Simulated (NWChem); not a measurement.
System: CH₇BO; SMILES of its parts BC.O

NWChem input:

```
start job
memory heap 200 mb stack 900 mb global 1100 mb
geometry units angstroms noautoz
  B      0.717618     0.156784     0.025070
  H      1.398260    -0.062083    -0.946771
  H      1.276526    -0.022123     1.086157
  C     -0.309342     1.373997    -0.052296
  H     -1.016617     1.423272     0.790298
  H     -0.893487     1.396503    -0.981695
  H      0.262350     2.312771    -0.017281
  O     -0.324719    -1.287227    -0.036937
  H     -0.876961    -1.263568     0.764194
  H      0.274276    -2.046230     0.070333
end
basis spherical
  * library def2-svp
end
dft
  xc b3lyp
  iterations 150
  mulliken
end
task dft energy
```

NWChem printed, in part:

```
             Northwest Computational Chemistry Package (NWChem) 7.3.0
             --------------------------------------------------------

 C1  symmetry detected

                             Geometry "geometry" -> ""
                             -------------------------

 Output coordinates in angstroms (scale by  1.889725989 to convert to a.u.)

  No.       Tag          Charge          X              Y              Z
 ---- ---------------- ---------- -------------- -------------- --------------
    1 B                    5.0000     0.73133893     0.15522491     0.01156724
    2 H                    1.0000     1.40830598    -0.02485815    -0.97074479
    3 H                    1.0000     1.30338965    -0.03588348     1.06348313
    4 C                    6.0000    -0.32371201     1.35001202    -0.02832155
    5 H                    1.0000    -1.02456634     1.36304582     0.82095104
    6 H                    1.0000    -0.91628406     1.38110465    -0.95212132
    7 H                    1.0000     0.22673346     2.30058038     0.02444199
    8 O                    8.0000    -0.27833938    -1.31047938    -0.07640826
    9 H                    1.0000    -0.82398420    -1.31850314     0.72953789
   10 H                    1.0000     0.33869794    -2.05784772     0.00781125

 Effective nuclear repulsion energy (a.u.)      75.7038918176

                                 NWChem DFT Module
                                 -----------------

 Summary of "ao basis" -> "ao basis" (spherical)
 ------------------------------------------------------------------------------
       Tag                 Description            Shells   Functions and Types
 ---------------- ------------------------------  ------  ---------------------
 B                          def2-svp                 6       14   3s2p1d
 H                          def2-svp                 3        5   2s1p
 C                          def2-svp                 6       14   3s2p1d
 O                          def2-svp                 6       14   3s2p1d

            General Information
            -------------------
          SCF calculation type: DFT
          Wavefunction type:  closed shell.
          No. of atoms     :    10
          No. of electrons :    26
           Alpha electrons :    13
            Beta electrons :    13
          Charge           :     0
          Spin multiplicity:     1
          Use of symmetry is: off; symmetry adaption is: off
          Maximum number of iterations: 150
          AO basis - number of functions:    77
                     number of shells:    39
          Convergence on energy requested:  1.00D-06
          Convergence on density requested:  1.00D-05
          Convergence on gradient requested:  5.00D-04

              XC Information
              --------------
                         B3LYP Method XC Potential
                     Hartree-Fock (Exact) Exchange  0.200
                        Slater Exchange Functional  0.800 local
                    Becke 1988 Exchange Functional  0.720 non-local
              Lee-Yang-Parr Correlation Functional  0.810
                  VWN I RPA Correlation Functional  0.190 local

             Grid Information
             ----------------
          Grid used for XC integration:  medium
          Radial quadrature: Mura-Knowles
          Angular quadrature: Lebedev.
          Tag              B.-S. Rad. Rad. Pts. Rad. Cut. Ang. Pts.
          ---              ---------- --------- --------- ---------
          B                   0.85       49           8.0       434
          H                   0.35       45          11.0       434
          C                   0.70       49          10.0       434
          O                   0.60       49          10.0       434
          Grid pruning is: on
          Number of quadrature shells:   462
          Spatial weights used:  Erf1

      Superposition of Atomic Density Guess
      -------------------------------------

 Sum of atomic energies:        -140.31491212

      Non-variational initial energy
      ------------------------------

 Total energy =    -141.812650
 1-e energy   =    -338.468958
 2-e energy   =     120.952416
 HOMO         =      -0.364494
 LUMO         =       0.051175

     ---------------------------------------------
      Total Density - Mulliken Population Analysis
     ---------------------------------------------

    Atom       Charge   Shell Charges
 -----------   ------   -------------------------------------------------------
    1 B    5     4.99   1.99  0.89  0.21  1.37  0.46  0.07
    2 H    1     1.09   0.74  0.33  0.01
    3 H    1     1.08   0.74  0.33  0.01
    4 C    6     6.50   1.99  0.97  0.24  2.15  1.14  0.02
    5 H    1     0.88   0.66  0.19  0.03
    6 H    1     0.88   0.66  0.19  0.03
    7 H    1     0.87   0.66  0.19  0.03
    8 O    8     8.39   1.99  1.08  0.58  2.94  1.79  0.00
    9 H    1     0.65   0.52  0.08  0.06
   10 H    1     0.65   0.52  0.07  0.06

   convergence    iter        energy       DeltaE   RMS-Dens  Diis-err
 ---------------- ----- ----------------- --------- --------- ---------
 d= 0,ls=0.0,diis     1   -142.2349753779 -2.18D+02  9.85D-03  3.41D-01
 d= 0,ls=0.0,diis     2   -142.2670340906 -3.21D-02  4.04D-03  1.21D-01
 d= 0,ls=0.0,diis     3   -142.2768171914 -9.78D-03  1.49D-03  3.26D-02
 d= 0,ls=0.0,diis     4   -142.2801715976 -3.35D-03  3.01D-04  1.22D-03
 d= 0,ls=0.0,diis     5   -142.2802679193 -9.63D-05  1.07D-04  1.78D-04
  Resetting Diis
 d= 0,ls=0.0,diis     6   -142.2802892365 -2.13D-05  1.44D-05  1.13D-06
 d= 0,ls=0.0,diis     7   -142.2802893620 -1.25D-07  7.60D-06  1.48D-07

         Total DFT energy =     -142.280289361972
      One electron energy =     -341.811256906097
           Coulomb energy =      144.491949463637
    Exchange-Corr. energy =      -20.664873737152
 Nuclear repulsion energy =       75.703891817640

 Numeric. integr. density =       25.999986322154

                       DFT Final Molecular Orbital Analysis
                       ------------------------------------

 Vector   11  Occ=2.000000D+00  E=-3.486123D-01
              MO Center= -1.6D-02,  1.0D+00, -2.1D-03, r^2= 2.7D+00
   Bfn.  Coefficient  Atom+Function         Bfn.  Coefficient  Atom+Function
  ----- ------------  ---------------      ----- ------------  ---------------
    49      0.340897   7 H  s                29      0.316258   4 C  py
    58      0.215338   8 O  py               28      0.195445   4 C  px
    50      0.168313   7 H  s                 2     -0.164713   1 B  s
    57      0.160723   8 O  px               32      0.146374   4 C  py
    61      0.141435   8 O  py               39     -0.123298   5 H  s

 Vector   12  Occ=2.000000D+00  E=-2.914710D-01
              MO Center=  3.4D-01,  6.4D-01, -7.0D-02, r^2= 2.1D+00
   Bfn.  Coefficient  Atom+Function         Bfn.  Coefficient  Atom+Function
  ----- ------------  ---------------      ----- ------------  ---------------
     4      0.319408   1 B  px               29     -0.298648   4 C  py
    28      0.265124   4 C  px                5     -0.237814   1 B  py
    15     -0.208744   2 H  s                32     -0.134401   4 C  py
    39     -0.126849   5 H  s                20     -0.121106   3 H  s
    16     -0.115750   2 H  s                 7     -0.112037   1 B  px

 Vector   13  Occ=2.000000D+00  E=-2.764899D-01
              MO Center=  8.1D-01,  1.9D-01,  8.9D-02, r^2= 2.4D+00
   Bfn.  Coefficient  Atom+Function         Bfn.  Coefficient  Atom+Function
  ----- ------------  ---------------      ----- ------------  ---------------
     6      0.362511   1 B  pz               20     -0.322410   3 H  s
    15      0.275737   2 H  s                21     -0.234096   3 H  s
    16      0.200022   2 H  s                44     -0.160053   6 H  s
    30      0.158020   4 C  pz               39      0.131021   5 H  s
    59      0.116100   8 O  pz               45     -0.112575   6 H  s

 Vector   14  Occ=0.000000D+00  E=-2.869780D-03
              MO Center= -1.9D-01, -1.6D+00,  4.7D-01, r^2= 3.4D+00
   Bfn.  Coefficient  Atom+Function         Bfn.  Coefficient  Atom+Function
  ----- ------------  ---------------      ----- ------------  ---------------
    56      0.879690   8 O  s                69     -0.798959   9 H  s
    74     -0.782896  10 H  s                 3      0.564874   1 B  s
    21     -0.247799   3 H  s                62      0.227919   8 O  pz
    55      0.215637   8 O  s                61     -0.189639   8 O  py
    50     -0.181045   7 H  s                59      0.177915   8 O  pz

 Vector   15  Occ=0.000000D+00  E= 6.565377D-02
              MO Center= -3.0D-01, -9.8D-01,  4.5D-01, r^2= 5.1D+00
   Bfn.  Coefficient  Atom+Function         Bfn.  Coefficient  Atom+Function
  ----- ------------  ---------------      ----- ------------  ---------------
    27      1.332274   4 C  s                69     -0.996109   9 H  s
    74      0.981169  10 H  s                40     -0.734487   5 H  s
    60     -0.403698   8 O  px               45     -0.373430   6 H  s
     8     -0.292361   1 B  py                3     -0.284430   1 B  s
    57     -0.272422   8 O  px               62      0.224492   8 O  pz

 Vector   16  Occ=0.000000D+00  E= 9.767041D-02
              MO Center=  1.4D-01,  4.2D-01,  1.5D-02, r^2= 6.1D+00
   Bfn.  Coefficient  Atom+Function         Bfn.  Coefficient  Atom+Function
  ----- ------------  ---------------      ----- ------------  ---------------
    27      2.016367   4 C  s                74     -0.830461  10 H  s
    45     -0.816261   6 H  s                 8     -0.752555   1 B  py
    40     -0.752511   5 H  s                50     -0.636653   7 H  s
    69      0.459385   9 H  s                 3     -0.415713   1 B  s
    61     -0.324932   8 O  py                5      0.272257   1 B  py

     ---------------------------------------------
      Total Density - Mulliken Population Analysis
     ---------------------------------------------

    Atom       Charge   Shell Charges
 -----------   ------   -------------------------------------------------------
    1 B    5     5.04   1.99  0.77  0.17  1.56  0.49  0.07
    2 H    1     1.09   0.75  0.33  0.01
    3 H    1     1.10   0.75  0.34  0.01
    4 C    6     6.04   1.98  0.90  0.16  2.13  0.86  0.02
    5 H    1     1.02   0.75  0.25  0.03
    6 H    1     1.00   0.74  0.23  0.02
    7 H    1     0.99   0.74  0.22  0.03
    8 O    8     8.12   1.99  1.09  0.57  2.89  1.57  0.01
    9 H    1     0.80   0.67  0.06  0.07
   10 H    1     0.80   0.67  0.06  0.07

     -------------------------------------------
      Total Density - Lowdin Population Analysis
     -------------------------------------------

    Atom       Charge   Shell Charges
 -----------   ------   -------------------------------------------------------
    1 B    5     5.19   1.96  0.52  0.27  1.46  0.79  0.18
    2 H    1     1.06   0.66  0.37  0.03
    3 H    1     1.07   0.66  0.38  0.03
    4 C    6     6.14   1.96  0.57  0.31  1.89  1.34  0.06
    5 H    1     0.99   0.64  0.28  0.06
    6 H    1     0.98   0.64  0.27  0.07
    7 H    1     0.96   0.63  0.27  0.07
    8 O    8     7.88   1.97  0.85  0.54  2.69  1.81  0.02
    9 H    1     0.88   0.55  0.16  0.17
   10 H    1     0.87   0.55  0.16  0.17

     Multipole analysis of the density
     ---------------------------------

     L   x y z        total         alpha         beta         nuclear
     -   - - -        -----         -----         ----         -------
     0   0 0 0     -0.000000    -13.000000    -13.000000     26.000000

     1   1 0 0     -0.631484     -0.315742     -0.315742     -0.000000
     1   0 1 0     -1.347146     -0.673573     -0.673573      0.000000
     1   0 0 1      0.501573      0.250786      0.250786     -0.000000

     2   2 0 0    -17.318608    -27.120527    -27.120527     36.922447
     2   1 1 0      0.205088      1.833000      1.833000     -3.460911
     2   1 0 1     -1.130624     -0.073982     -0.073982     -0.982660
     2   0 2 0    -11.362593    -76.794803    -76.794803    142.227013
     2   0 1 1     -1.549994      0.209072      0.209072     -1.968138
     2   0 0 2    -16.652818    -15.895117    -15.895117     15.137416
```

Level: B3LYP/def2-SVP. All runs use the structure optimised with B3LYP/6-31G* (spherical d). B3LYP is NWChem's, with the RPA form of VWN correlation.
